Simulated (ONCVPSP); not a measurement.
# Hardness and transferability of assorted potentials

Generated with ld1.x 7.5 (TM, RRKJ, ultrasoft, PAW), atompaw 4.2 or ONCVPSP 4.0.1. The cutoff is in Ry: for ld1.x and atompaw files where the sum of valence levels is converged to 10 mRy in a Bessel basis, for ONCV files where the hardest occupied wave has 1 mHa per electron of residual kinetic energy. The error is the largest all-electron minus pseudo excitation energy over each file’s own four to seven test configurations (ionisations up to +4, promotions, holes and added fractions of an electron), all of which were solved. The labels leave out finer settings (local radius, basis sizes, second energies), which also bear on the numbers. Spin-polarised tests are not counted. The rows are a selection from randomly drawn settings: files with unsolved tests, undetermined cutoffs or missed reference levels are left out.

A true bound ghost makes a file unfit for plane-wave use even where its test errors are small: the radial tests pick states by their node count and pass the ghost by.

```tsv
element	potential	cutoff (Ry)	largest error (meV)	bound ghosts
N	ONCV, PW91, scalar-relativistic, rc 0.85/1.40 (sp), local smoothed, core correction yes, reference 2s2 2p3, qcut 7.8/11.6, projectors 2/2	70	+395	none
Mn	ONCV, revPBE, scalar-relativistic, rc 2.25/0.85/1.00 (spd), local smoothed, core correction yes, reference 3p6 3d5 4s1.75, qcut 2.6/8.9/9, projectors 3/1/1	454	-44	none
Ge	ONCV, LDA (Perdew-Wang 92), scalar-relativistic, rc 1.70/2.30 (sp), local smoothed, core correction yes, reference 4s2 4p2, qcut 4.7/3.9, projectors 2/2	18	-278	none
Ge	ONCV, LDA (Perdew-Zunger), scalar-relativistic, rc 1.80/2.45/0.80/2.15 (spdf), local smoothed, core correction yes, reference 3d10 4s2 4p2, qcut 4.4/3.2/20.1/5.5, projectors 2/3/3/1	305	-359	s
Lu	ONCV, LDA (Perdew-Zunger), scalar-relativistic, rc 1.90/2.30/2.10/1.25 (spdf), local smoothed, core correction yes, reference 4f14 5s2 5p6 5d1 6s1, qcut 7.4/4.9/4/13.8, projectors 2/3/2/2	167	-7.0	none
Au	ONCV, PBEsol, fully relativistic, rc 1.60/1.35/1.55 (spd), local smoothed, core correction no, reference 5s2 5p6 5d10 6s0.5, qcut 7.3/10.4/6, projectors 2/2/1	77	-340	none
Es	ONCV, revPBE, scalar-relativistic, rc 2.25/1.70/1.75/1.50 (spdf), local smoothed, core correction yes, reference 5f11 6s2 6p6 7s2, qcut 6.6/4.1/4.8/10.8, projectors 2/2/1/2	115	-72	s
```

Question: Fill in the row for Rn: ONCV, PBE, scalar-relativistic, rc 1.35/1.65/1.60 (spd), local smoothed, core correction no, reference 5s2 5p6 5d10 6s2 6p6, qcut 8.2/7.3/8.6, projectors 2/2/3.

Answer: cutoff 63 Ry, largest error -58 meV, bound ghosts: none.

Question: Fill in the row for O: ONCV, PBE, scalar-relativistic, rc 0.70/1.75/1.35 (spd), local smoothed, core correction yes, reference 2s2 2p3, qcut 9.6/7.8/6.5, projectors 2/2/1.

Answer: cutoff 84 Ry, largest error +2721 meV, bound ghosts: none.

Time and hardware: 9 timed runs behind this took 1.9 to 9.2 s of wall time each (median 3.6 s), on one thread (processor not recorded).
